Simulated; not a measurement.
C₂H₇SbTe₂, singlet, geometry from GFN2-xTB (core potentials on Sb, Te); HF/def2-SVP.

Here is a job for the program.
Input:
```yaml
crystal:
  periodic: [false, false, false]
  atoms:
    - {symbol: Sb, position_ang: [-0.39844553, -0.36942395, 0.89579976]}
    - {symbol: C, position_ang: [-0.87442341, -2.05315635, -0.40253351]}
    - {symbol: C, position_ang: [-2.36550696, -2.28099480, -0.47984763]}
    - {symbol: H, position_ang: [-0.37468560, -2.93108360, 0.00562808]}
    - {symbol: H, position_ang: [-0.46646282, -1.86793079, -1.39674358]}
    - {symbol: H, position_ang: [-2.86924656, -1.39510558, -0.86892853]}
    - {symbol: H, position_ang: [-2.77439423, -2.49997582, 0.50573910]}
    - {symbol: H, position_ang: [-2.60194078, -3.11706561, -1.13718512]}
    - {symbol: Te, position_ang: [2.22764730, -0.47821417, 0.13000986]}
    - {symbol: H, position_ang: [2.66801003, 0.33973335, 1.48358535]}
    - {symbol: Te, position_ang: [-1.29266971, 1.52283676, -0.88340575]}
    - {symbol: H, position_ang: [-2.43981131, 1.99658107, 0.19299077]}
basis:
  gaussian:
    orbitals: def2-SVP
hamiltonian:
  xc: hf
```

What the program printed (banner, timings and long lists left out):

```
Functional definition: HF
1652 factors; integrals over basis functions are off by at most 1.3e-3 eV
mean field evaluation 1: about -23209.1439 eV, gradient 2.8e1 eV
mean field evaluation 2: about -23209.3743 eV, gradient 2.8e1 eV
mean field evaluation 4: about -23212.1135 eV, gradient 3.3e0 eV
mean field evaluation 8: about -23212.1722 eV, gradient 2.3e-1 eV
mean field -23212.17275014 eV, -853.0316147920 hartree, gradient 1.6e-5 eV, S^2 0.000000; 0 other end points of the search recorded, 0 dependent functions left out
reference -23212.17275014 eV, -853.0316147920 hartree; 45, 45 occupied and 96, 96 virtual orbitals, 1652 factors
Total energy: -23212.17275014 eV, -853.0316147920 hartree
```
